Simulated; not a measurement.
Calculated with an electronic-structure code (gas phase, PBE0-D4/def2-TZVP geometries, no zero-point term in ΔE). CCSD(T)/CBS is the MP2 limit (def2-TZVPP, def2-QZVPP) plus CCSD(T) − MP2 in def2-TZVPP, frozen cores. Double bonds are as drawn, so ΔE can hold a change between cis and trans. DFT in def2-TZVPP. Each species was taken in one conformer, which may not be the lowest. Close contacts that the SMILES don't draw, and that count in the energies: N···B 2.03 Å in `FB1C=NC1`; N···B 1.89 Å in `B1C=NC1`.

Consider the formal exchange of groups at a B–F bond: `FB1C=NC1` + `C/C=C/CF` → `B1C=NC1` + `C/C=C/C(F)F`.

`FB1C=NC1`:

Cartesian coordinates in Å:
```
F 0.984 0.005 1.944
B 0.510 -0.113 0.727
C -0.289 -1.193 -0.054
N -0.822 -0.282 -0.797
C 0.039 0.892 -0.397
H -0.609 -2.231 -0.079
H -0.542 1.780 -0.139
H 0.729 1.142 -1.204
```

`C/C=C/CF`:

Z-matrix (Å, degrees):
```
C
C 1 1.489
H 1 1.095 2 111.0
H 1 1.092 2 111.7 3 120.9
H 1 1.095 2 111.0 3 -118.3
C 2 1.325 1 124.7 3 -120.8
H 2 1.087 1 117.0 3 59.2
C 6 1.487 2 125.1 1 -180.0
H 6 1.089 2 120.3 1 0.0
F 8 1.379 6 112.0 2 0.0
H 8 1.097 6 110.8 2 120.3
H 8 1.097 6 110.8 2 -120.2
```

`B1C=NC1`:

Cartesian coordinates in Å:
```
B 0.620 0.553 0.311
C 0.043 0.538 -1.088
N -0.368 -0.652 -0.758
C -0.484 -0.481 0.729
H 1.758 0.665 0.651
H 0.152 0.859 -2.119
H -1.473 -0.104 0.971
H -0.249 -1.378 1.302
```

`C/C=C/C(F)F`:

Cartesian coordinates in Å:
```
C 1.498 1.112 -0.603
C 0.625 0.169 0.145
C -0.604 -0.170 -0.214
C -1.463 -1.116 0.547
F -2.652 -0.520 0.854
F -0.889 -1.493 1.716
H 2.429 0.623 -0.904
H 1.780 1.959 0.029
H 1.006 1.499 -1.497
H 1.035 -0.266 1.053
H -1.062 0.231 -1.114
H -1.701 -2.029 -0.012
```

Is it downhill or uphill in electronic energy at CCSD(T)/CBS, and by how much? (Best estimate.)

The program gave: Uphill: ΔE = +183.6 kJ/mol.

What do these levels give: r2SCAN-D4, ωB97M-V, PBE, BLYP, HF/def2-TZVPP, MP2/def2-TZVPP, CCSD(T)/def2-TZVPP, HF/def2-QZVPP, MP2/def2-QZVPP, SCS-MP2/def2-QZVPP, MP2/CBS(def2), CCSD/CBS(def2)? (Best estimate.)

Computed: r2SCAN-D4 173.7, ωB97M-V 179.1, PBE 172.3, BLYP 180.5, HF/def2-TZVPP 193.5, MP2/def2-TZVPP 183.0, CCSD(T)/def2-TZVPP 182.3, HF/def2-QZVPP 194.1, MP2/def2-QZVPP 183.9, SCS-MP2/def2-QZVPP 185.7, MP2/CBS(def2) 184.2, CCSD/CBS(def2) 187.2 kJ/mol.

What do rigid-rotor, harmonic-oscillator terms from PBE0-D4/def2-TZVP frequencies (298.15 K, 1 bar) make of the CCSD(T)/CBS value? (An estimate is asked.)

The calculation gave: ΔZPE = -4.6 kJ/mol, ΔH = +178.2 kJ/mol, ΔS = -11 J/(mol·K), ΔG = +181.4 kJ/mol.

Largest T1 diagnostic among the species: 0.015.

From BLYP to BHLYP (50 % exact exchange), in def2-TZVPP and without D4, ΔE moves by +7.8 kJ/mol. Leaving LDA and LC-ωPBE aside and taking each functional with its dispersion term where it has one, the values, not all of them listed here, spread over 16.2 kJ/mol, from revPBE-D4 to BHLYP-D4. LDA lies −4.2 kJ/mol from PBE without D4.

Wall-clock times of runs on species here (8 to 12 atoms): revPBE-D4/def2-TZVPP single point (4 runs), 1.7 to 2.1 s each; LC-wPBE/def2-TZVPP single point (3 runs), 2.1 to 3 s each; PBE0-D4/def2-TZVPP single point (4 runs), 2.3 to 3.7 s each; wB97M-V/def2-TZVPP single point (4 runs), 9 to 13 s each; PBE0-D4/def2-TZVP relaxation (4 runs), 16 to 42 s each; CCSD(T)/def2-TZVPP single point (4 runs), 36 s to 5.3 min each. They ran on 2 to 4 threads of Arm Neoverse V1 or Arm Neoverse V2 (where recorded). Some hosts were shared, so the times are rough. The program was a development build.
